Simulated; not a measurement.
All-electron atom: Np91+ in [He] (the NIST ground configuration).

Calculated with a radial shooting solver on a logarithmic mesh with Libxc functionals: scalar-relativistic Kohn-Sham, PBEsol, spin-polarised, spherical densities, finite nucleus; Fermi nuclear charge, rms radius 5.7436 fm.

Energy parts (eV):
part                      energy
total                 -268913.29
kinetic                363268.22
electron-nucleus      -634217.93
Hartree                  3909.55
exchange-correlation    -1873.13

Orbitals (lengths in bohr, moments of r in powers of bohr; <r^-3> diverges for s and p1/2; r(90%) holds 90 % of the orbital's charge):
| orbital | occ. | eigenvalue (eV) | <r^2> | <r^-3> | r(90%) | <r> |
|---|---|---|---|---|---|---|
| 1s | 2 | -132768.4 | 0.0002515 | - | 0.0248 | 0.01338 |
| 2s | 0 | -33956.17 | 0.003481 | - | 0.0842 | 0.05414 |
| 2p | 0 | -30308.50 | 0.003019 | 56170 | 0.0809 | 0.04979 |

The highest occupied level is 1s at -132768 eV. The density falls to 0.001 e/bohr^3 at r = 0.10 bohr.

Run time: the run behind this needed 0.05 s on one thread (processor not recorded).
